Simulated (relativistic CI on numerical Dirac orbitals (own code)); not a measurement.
**Level scheme of Th¹⁸⁺**

These numbers are calculated, not measured: Dirac-Coulomb-Breit CI, orbitals from a KLI potential per configuration, model QED, unscaled Slater integrals (own radial code, finite nucleus).

CI space (outside the closed core [Kr] 4d10 4f14): 5s2 5p6 5d4, 5s2 5p6 5d3 5f, 5s2 5p5 5d5, 5s2 5p6 5d3 6s, 5s2 5p6 5d3 5g, 5s 5p6 5d5, 5s2 5p6 5d3 6p, 5s2 5p5 5d4 5f, 5s2 5p6 5d2 5f 6s, 5s2 5p6 5d2 6s 6p, 5s2 5p6 5d3 6d, 5s2 5p5 5d4 5g, 5s 5p6 5d4 5f, 5s2 5p5 5d4 6s, 5s2 5p6 5d3 7s, 5s2 5p6 5d3 6f, 5s2 5p6 5d3 7p, 5s2 5p6 5d3 8s, 5s2 5p6 5d2 5f2, 5s2 5p6 5d 5f3, 5s2 5p6 5d 5f2 6s, 5s2 5p6 5d 5f2 5g, 5s2 5p6 5d 5f2 6p, 5s2 5p6 5d2 6s2, 5s2 5p6 5d 5f 6s2, 5s2 5p6 5d 5g 6s2, 5s2 5p6 5d 6s2 6p, 5p6 5d6, 5p5 5d7, 5s2 5p6 5d2 6p2, 5s2 5p6 5d 5f 6p2, 5s2 5p6 5d 6s 6p2, 5s2 5p6 5d 5g 6p2, 5s2 5p6 5d 6p3. Double excitations out of closed p, d and f shells are left out; levels of such configurations are missing from the list, as are those of other unlisted configurations, and high levels can miss mixing partners. These lack a partner that the ground configuration has and come out too high: 5s2 5p5 5d4 5f, 5s2 5p6 5d3 6d, 5s2 5p5 5d4 5g, 5s 5p6 5d4 5f, 5s2 5p5 5d4 6s.

The lowest level is 5s2 5p6 5d4 3P_0, with 55 % of that term; Hund's rules for 5s2 5p6 5d4 give 5D with J = 0, of which the calculation keeps J, while another term leads.

```csv
No.,Configuration,Term,J,E (cm⁻¹),%,Next component (%),Landé g
1,5s2 5p6 5d4,3P,0,0.0,55,33 5D,
2,5s2 5p6 5d4,5D,1,50970.5,65,34 3P,1.499
3,5s2 5p6 5d4,5D,2,72628.2,54,13 3D,1.298
4,5s2 5p6 5d4,3F,4,73716.2,29,23 3H,1.095
5,5s2 5p6 5d4,5D,3,79716.4,32,26 3F,1.195
6,5s2 5p6 5d4,5D,0,119655.7,61,20 1S,
7,5s2 5p6 5d4,5D,2,124054.2,35,25 3F,1.160
8,5s2 5p6 5d4,5D,4,124282.2,40,39 3H,1.160
9,5s2 5p6 5d4,5D,3,127056.5,43,41 3G,1.122
10,5s2 5p6 5d4,3H,5,135593.3,68,31 3G,1.084
11,5s2 5p6 5d4,3P,1,140963.7,47,35 3D,1.146
12,5s2 5p6 5d4,3H,6,141789.8,51,48 1I,1.084
13,5s2 5p6 5d4,3F,3,149448.5,43,29 3D,1.109
14,5s2 5p6 5d4,3G,4,149653.2,57,36 1G,1.033
15,5s2 5p6 5d4,3D,2,151591.3,34,30 3F,1.099
16,5s2 5p6 5d4,3F,2,174528.8,44,30 3P,1.013
17,5s2 5p6 5d4,3F,4,177709.3,59,19 5D,1.230
18,5s2 5p6 5d4,3F,3,196917.5,45,22 5D,1.165
19,5s2 5p6 5d4,1G,4,197782.1,32,22 3F,1.116
20,5s2 5p6 5d4,3P,2,198824.3,42,29 1D,1.206
21,5s2 5p6 5d4,3D,1,205806.8,58,25 3P,0.906
22,5s2 5p6 5d4,3G,5,206486.7,68,31 3H,1.147
23,5s2 5p6 5d4,1I,6,208962.8,51,48 3H,1.079
24,5s2 5p6 5d4,3P,0,215798.7,59,39 1S,
25,5s2 5p6 5d4,3F,2,222084.6,52,37 3P,1.037
26,5s2 5p6 5d4,1F,3,224764.8,38,33 3D,1.087
27,5s2 5p6 5d4,1S,0,244848.3,69,26 3P,
28,5s2 5p6 5d4,3F,3,248798.3,67,28 1F,1.065
29,5s2 5p6 5d4,3P,1,248901.3,91,5 3D,1.445
30,5s2 5p6 5d4,1G,4,252853.2,72,19 3F,1.042
```

Energies count from the lowest computed level.

The mean weight of the leading LS term, summed over parents, in these 30 levels is 52 %, and that of the leading jj configuration (from the same eigenvectors) 88 %, so jj coupling describes them better and the LS labels are nominal.

At this charge energies of transitions that change n are usually good to better than 1 %, and those within a shell (Δn = 0) to a few per cent. Terms inside the open d or f shell come out 10 to 20 % too wide with unscaled integrals.

LS names give the leading component of a level, which can be under half, so a name can repeat, a term be missing and a line seem to break the LS rules.

Time and hardware: the calculation behind this took 31 s on one thread of Intel Xeon Platinum 8259CL (Skylake/Cascade Lake). The host was shared with other jobs, which can slow a run.
